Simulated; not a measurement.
Problem. All-electron atom: U36+ in [Kr] 4d10 4f10. Calculated with a radial shooting solver on a logarithmic mesh with Libxc functionals: scalar-relativistic Kohn-Sham, BLYP, spin-polarised, spherical densities, finite nucleus; open shells are filled with parallel spins first (spin-orbit coupling, left out, can overturn this in heavy ions); Fermi nuclear charge, rms radius 5.8571 fm. Some entries of the table are withheld. Estimate them.

| orbital | occ. | eigenvalue (eV) | <1/r> (bohr^-1) |
|---|---|---|---|
| 1s down | 1 | -117201.6 | 122.6 |
| 1s up | 1 | -117201.6 | 122.6 |
| 2s up | 1 | -22938.25 | 28.90 |
| 2s down | 1 | -22938.04 | 28.90 |
| 2p up | 3 | -19285.82 | 24.16 |
| 2p down | 3 | -19285.63 | 24.16 |
| 3s up | 1 | -6710.580 | 10.68 |
| 3s down | 1 | -6705.120 | 10.69 |
| 3p up | 3 | -5694.325 | 9.349 |
| 3p down | 3 | -5688.554 | 9.356 |
| 3d up | 5 | -4813.484 | 8.675 |
| 3d down | 5 | -4809.011 | 8.681 |
| 4s up | 1 | (1) | 4.783 |
| 4s down | 1 | (2) | 4.777 |
| 4p up | 3 | -2217.551 | 4.250 |
| 4p down | 3 | -2210.113 | 4.243 |
| 4d up | 5 | (3) | (4) |
| 4d down | 5 | (5) | (6) |
| 4f up | 7 | -1528.639 | 3.604 |
| 4f down | 3 | -1520.182 | 3.598 |

Solution. 
(1) 4s up eigenvalue (eV): -2561.197
(2) 4s down eigenvalue (eV): -2553.201
(3) 4d up eigenvalue (eV): -1877.089
(4) 4d up <1/r> (bohr^-1): 3.891
(5) 4d down eigenvalue (eV): -1869.729
(6) 4d down <1/r> (bohr^-1): 3.884

The calculation behind this needed 0.23 s (wall time) on one thread (processor not recorded).
